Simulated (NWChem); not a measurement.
System: CH7AlO; SMILES of its parts CO.[AlH3]

The following NWChem deck was run.

```
start job
memory heap 200 mb stack 900 mb global 1100 mb
geometry units angstroms noautosym
  Al    -0.100215    -1.351642    -0.018233
  H     -0.916141    -1.390067    -1.400549
  H      1.403641    -1.913381    -0.040129
  H     -0.966703    -1.463809     1.322701
  C     -0.326881     1.774616    -0.030053
  O      0.471579     0.576494     0.087990
  H      0.027439     2.538793     0.721030
  H     -1.365749     1.445053     0.210198
  H     -0.279218     2.186448    -1.079903
  H      1.423538     0.757247    -0.300481
end
basis spherical
  * library 6-31g*
end
dft
  xc b3lyp
  grid fine
  iterations 150
end
driver
  maxiter 120
  tight
end
task dft optimize
task dft freq
```

Excerpt of the output:

```
             Northwest Computational Chemistry Package (NWChem) 7.3.0
             --------------------------------------------------------

                             Geometry "geometry" -> ""
                             -------------------------

 Output coordinates in angstroms (scale by  1.889725989 to convert to a.u.)

  No.       Tag          Charge          X              Y              Z
 ---- ---------------- ---------- -------------- -------------- --------------
    1 Al                  13.0000    -0.09537259    -1.34718865    -0.00998124
    2 H                    1.0000    -0.91129859    -1.38561365    -1.39229724
    3 H                    1.0000     1.40848341    -1.90892765    -0.03187724
    4 H                    1.0000    -0.96186059    -1.45935565     1.33095276
    5 C                    6.0000    -0.32203859     1.77906935    -0.02180124
    6 O                    8.0000     0.47642141     0.58094735     0.09624176
    7 H                    1.0000     0.03228141     2.54324635     0.72928176
    8 H                    1.0000    -1.36090659     1.44950635     0.21844976
    9 H                    1.0000    -0.27437559     2.19090135    -1.07165124
   10 H                    1.0000     1.42838041     0.76170035    -0.29222924

 Effective nuclear repulsion energy (a.u.)     110.4900561333

                                Z-matrix (autoz)
                                --------

 Units are Angstrom for bonds and degrees for angles

[...]

      ----------------------
      Optimization converged
      ----------------------

  Step       Energy      Delta E   Gmax     Grms     Xrms     Xmax
  ---- ---------------- -------- -------- -------- -------- --------
@   22    -359.95482210 -2.5D-09  0.00000  0.00000  0.00002  0.00005
                                     ok       ok       ok       ok

                                Z-matrix (autoz)
                                --------

 Units are Angstrom for bonds and degrees for angles

[...]

 Rotational Constants
 --------------------
 A=   0.836999 cm-1  (  1.204227 K)
 B=   0.150062 cm-1  (  0.215901 K)
 C=   0.139396 cm-1  (  0.200556 K)

 Temperature                      =   298.15K
 frequency scaling parameter      =   1.0000

 Zero-Point correction to Energy  =   46.631 kcal/mol  (  0.074311 au)
 Thermal correction to Energy     =   50.560 kcal/mol  (  0.080573 au)
 Thermal correction to Enthalpy   =   51.152 kcal/mol  (  0.081517 au)

 Total Entropy                    =   75.680 cal/mol-K
   - Translational                =   38.277 cal/mol-K (mol. weight =  62.0312)
   - Rotational                   =   24.026 cal/mol-K (symmetry #  =        1)
   - Vibrational                  =   13.377 cal/mol-K

 Cv (constant volume heat capacity) =   20.264 cal/mol-K
   - Translational                  =    2.979 cal/mol-K
   - Rotational                     =    2.979 cal/mol-K
   - Vibrational                    =   14.305 cal/mol-K

[normal modes left out]

 ----------------------------------------------------------------------------
 Normal Eigenvalue ||           Projected Infra Red Intensities
  Mode   [cm**-1]  || [atomic units] [(debye/angs)**2] [(KM/mol)] [arbitrary]
 ------ ---------- || -------------- ----------------- ---------- -----------
    1       -0.000 ||    0.000780           0.018         0.760       0.105
    2       -0.000 ||    0.006732           0.155         6.562       0.903
    3       -0.000 ||    0.001300           0.030         1.268       0.174
    4        0.000 ||    0.003441           0.079         3.354       0.461
    5        0.000 ||    0.004748           0.110         4.629       0.637
    6        0.000 ||    0.006154           0.142         5.999       0.825
    7       72.557 ||    0.000702           0.016         0.684       0.094
    8      131.591 ||    0.003299           0.076         3.216       0.442
    9      172.534 ||    0.003366           0.078         3.281       0.451
   10      372.508 ||    0.039008           0.900        38.027       5.232
   11      439.401 ||    0.053822           1.242        52.468       7.218
   12      515.638 ||    0.045948           1.060        44.792       6.162
   13      567.052 ||    0.075163           1.734        73.272      10.080
   14      762.457 ||    0.417896           9.641       407.385      56.046
   15      772.330 ||    0.329940           7.612       321.642      44.250
   16      783.703 ||    0.198772           4.586       193.773      26.658
   17     1024.040 ||    0.067395           1.555        65.700       9.039
   18     1104.940 ||    0.060251           1.390        58.735       8.081
   19     1186.630 ||    0.001118           0.026         1.090       0.150
   20     1378.757 ||    0.035521           0.819        34.627       4.764
   21     1496.206 ||    0.000654           0.015         0.637       0.088
   22     1521.573 ||    0.009450           0.218         9.212       1.267
   23     1529.004 ||    0.009297           0.214         9.063       1.247
   24     1858.094 ||    0.312618           7.212       304.755      41.927
   25     1880.399 ||    0.241624           5.574       235.547      32.406
   26     1894.718 ||    0.170649           3.937       166.357      22.887
   27     3076.813 ||    0.025629           0.591        24.984       3.437
   28     3158.842 ||    0.017796           0.411        17.348       2.387
   29     3194.702 ||    0.004853           0.112         4.731       0.651
   30     3739.859 ||    0.088957           2.052        86.720      11.931
 ----------------------------------------------------------------------------
```

Level: B3LYP/6-31G* (spherical d).
